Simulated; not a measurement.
Total energies of trans-[Cr(NH3)2(CN)4]- (C4H6CrN6⁻) from the program at PBE0-D4/def2-TZVPD, gas phase (1 Eh = 27.2114 eV = 2625.5 kJ/mol). The reference geometry is relaxed at PBE-D4/def2-SVP.

```csv
state,geometry,energy (Eh)
charge -1 quartet,reference,-1528.59137
charge 0 triplet,reference,-1528.37952
charge 0 triplet,relaxed at PBE-D4/def2-SVP,-1528.38187
```

Other spin states of the ions weren't run at this level and may lie lower.

Q: Work out the vertical ionisation energy to the triplet.

A: E(charge 0 triplet) − E(charge -1 quartet) = -1528.37952 − (-1528.59137) = 0.21185 Eh = 5.76 eV. For comparison, −ε of the highest occupied level of the spin that leaves is 4.40 eV at this level, 1.36 eV less.

Q: How much does the charge 0 triplet relax, and what is the adiabatic ionisation energy?

A: Relaxation: -1528.37952 − (-1528.38187) = 0.00235 Eh = 0.06 eV. Adiabatic ionisation energy: 0.20950 Eh = 5.70 eV, without zero-point energy.

Time and hardware: 3 timed runs behind this (PBE0-D4/def2-TZVPD single point; inputs of 17 atoms) needed 71 s to 6.3 min of wall time each, on 4 threads of Intel Xeon Platinum 8259CL. The hosts were shared with other jobs. The program was a development build.
